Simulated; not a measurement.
Nudged elastic band run: LiZn$_{12}$

The input (input.yaml):

```yaml
crystal:
  lattice:
    - [5.32, 0.0, 0.0]
    - [-3.99, 6.910883, 0.0]
    - [0.0, 0.0, 4.93696]
  atoms:
    - { symbol: Zn, position: [-0.02591546, 0.06469044, -0.09620079] }
    - { symbol: Zn, position: [0.20480335, 0.22357376, 0.44609007] }
    - { symbol: Zn, position: [-0.17382152, 0.2998063, 0.21269552] }
    - { symbol: Zn, position: [0.30285093, 0.58988493, 0.28507264] }
    - { symbol: Zn, position: [-0.07553369, 0.66623966, 0.05046763] }
    - { symbol: Zn, position: [0.15539024, 0.82428468, 0.59263455] }
    - { symbol: Zn, position: [0.36598694, -0.00974882, 0.12920468] }
    - { symbol: Zn, position: [0.6045076, 0.14120691, 0.66383078] }
    - { symbol: Zn, position: [0.44659572, 0.36418517, -0.02885173] }
    - { symbol: Zn, position: [0.68243986, 0.5256308, 0.52542167] }
    - { symbol: Zn, position: [0.52376083, 0.74810327, -0.16648088] }
    - { symbol: Zn, position: [0.76333618, 0.89969458, 0.36835542] }
    - { symbol: Li, position: [1.06419462, 0.44450662, 0.74865954] }
basis:
  ecutwfc: 420.0
kpoints:
  mp_grid: { grid: [5, 3, 4] }
hamiltonian:
  xc: pbe
  dispersion: d3bj
scf:
  occupations: { method: gaussian, width: 0.1 }
  lower_state_search: "off"
neb:
  images: 3
  f_tol: 0.05
  initial_path: idpp
  max_iterations: 80
  final_atoms:
    - { symbol: Zn, position: [-0.0264281, 0.06580796, 0.0935679] }
    - { symbol: Zn, position: [0.20464037, 0.22312072, 0.55256698] }
    - { symbol: Zn, position: [-0.17426691, 0.30150008, -0.21381542] }
    - { symbol: Zn, position: [0.30389632, 0.5895832, 0.71427417] }
    - { symbol: Zn, position: [-0.0742518, 0.66680229, -0.05151084] }
    - { symbol: Zn, position: [0.15557549, 0.82494299, 0.40679262] }
    - { symbol: Zn, position: [0.36664032, -0.00901904, -0.13014169] }
    - { symbol: Zn, position: [0.60500762, 0.14150102, 0.33538161] }
    - { symbol: Zn, position: [0.44713971, 0.36476519, 0.0284718] }
    - { symbol: Zn, position: [0.68263971, 0.52602207, 0.47386844] }
    - { symbol: Zn, position: [0.52416644, 0.74873605, 0.16498112] }
    - { symbol: Zn, position: [0.76257819, 0.89998696, 0.63032178] }
    - { symbol: Li, position: [1.06464602, 0.44496364, 1.25095746] }
  order_check: true
```

Run as:

```bash
$ dft run input.yaml --threads 4 --pin off --max-ram 10240MiB --backend cpu --events-out ev --progress --plain --runs-dir out
```

Output, in part (warnings, iteration lines):

```
NEB end point (image 0): max|allowed force component| = 9.755e-3 eV/Å (the criterion of neb.relax_end_points is 1.000e-2)
NEB end point (image 4): max|allowed force component| = 1.930e-2 eV/Å (the criterion of neb.relax_end_points is 1.000e-2)
NEB iter   1: max|band force component| = 1.533e0 eV/Å  barrier→ = 3.8717 eV  barrier← = 3.8716 eV  Δτ_max = 0.0843 Å  (42 SCF iters)
NEB iter   2: max|band force component| = 8.274e-1 eV/Å  barrier→ = 3.5444 eV  barrier← = 3.5443 eV  Δτ_max = 0.1927 Å  (26 SCF iters)
NEB iter   3: max|band force component| = 3.283e-1 eV/Å  barrier→ = 3.2496 eV  barrier← = 3.2494 eV  CI = image 2  Δτ_max = 0.1884 Å  (30 SCF iters)
NEB iter   4: max|band force component| = 4.868e-1 eV/Å  barrier→ = 2.9768 eV  barrier← = 2.9767 eV  CI = image 2  Δτ_max = 0.0986 Å  (28 SCF iters)
NEB iter   5: max|band force component| = 4.300e-1 eV/Å  barrier→ = 2.7885 eV  barrier← = 2.7883 eV  CI = image 2  Δτ_max = 0.1911 Å  (25 SCF iters)
NEB iter   6: max|band force component| = 4.781e-1 eV/Å  barrier→ = 2.5162 eV  barrier← = 2.5160 eV  CI = image 2  Δτ_max = 0.1931 Å  (25 SCF iters)
NEB iter   7: max|band force component| = 3.965e-1 eV/Å  barrier→ = 2.3423 eV  barrier← = 2.3421 eV  CI = image 2  Δτ_max = 0.1945 Å  (25 SCF iters)
NEB iter   8: max|band force component| = 2.249e-1 eV/Å  barrier→ = 2.2365 eV  barrier← = 2.2364 eV  CI = image 2  Δτ_max = 0.1588 Å  (28 SCF iters)
[... lines left out ...]
NEB iter  80: max|band force component| = 2.591e0 eV/Å  barrier→ = 1.0828 eV  barrier← = 1.0827 eV  CI = image 1  Δτ_max = 0.1926 Å  (30 SCF iters)
Error: NEB band did not converge after 80 iterations: max|band force component| = 2.59e0 eV/Å (threshold 5.0e-2); raise `neb.max_iterations` in a new run, which can start from the last band evaluated (`neb.initial_path`, with `crystal.atoms` and `neb.final_atoms` set to its first and last images), …
```

The run ended unconverged. The band didn't meet its force threshold, so its energies are provisional: the largest band force was still 2.59 eV/Å, and over the last iterations the top moved between 1.08 and 1.33 eV. Neighbouring images lie up to 5.4 Å apart, so the band is torn or far too coarse. Limits of this set-up: coarse k mesh, a small cell, in which the defect meets its images, a typed lattice constant that wasn't relaxed here.

Final band:

```tsv
image	path coordinate (Å)	energy (eV)
0	0.00	0.00
1	4.02	1.08
2	8.05	0.71
3	12.08	0.99
4	17.48	0.00
```

Run time: 37 min on 4 threads of INTEL(R) XEON(R) PLATINUM 8581C CPU @ 2.30GHz (Emerald Rapids), with other jobs on the host, peak memory 2.4 GiB.
